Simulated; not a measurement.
Bonds to the group Y in adamantane-like cage (HSn)3(YSn)O6. All species are isolated molecules in the gas phase. Each species was relaxed from one start; no search for lower structures was made at this level. In the def2 sets, heavy atoms carry core potentials. Strings in code marks are SMILES.

These are B3LYP-D3(BJ)/def2-SVP values and carry that method's errors. All candidates: neutral, multiplicity 1. B3LYP has the VWN-RPA correlation part, as in Gaussian.

```json
{
 "HOMO–LUMO gap": "5.70 eV",
 "HOMO": "-7.62 eV",
 "LUMO": "-1.92 eV"
}
```

Q: Say which member has these values.
A. adamantane-like cage (HSn)3(cyclopentylSn)O6
B. adamantane-like cage (HSn)3(tert-butylSn)O6
C. adamantane-like cage (HSn)3(allylSn)O6
D. adamantane-like cage (HSn)3(phenylSn)O6

A: A, adamantane-like cage (HSn)3(cyclopentylSn)O6. The others give adamantane-like cage (HSn)3(tert-butylSn)O6: 5.49 eV, -7.43 eV, -1.94 eV; adamantane-like cage (HSn)3(phenylSn)O6: 5.46 eV, -7.45 eV, -1.99 eV; adamantane-like cage (HSn)3(allylSn)O6: 5.03 eV, -7.08 eV, -2.05 eV
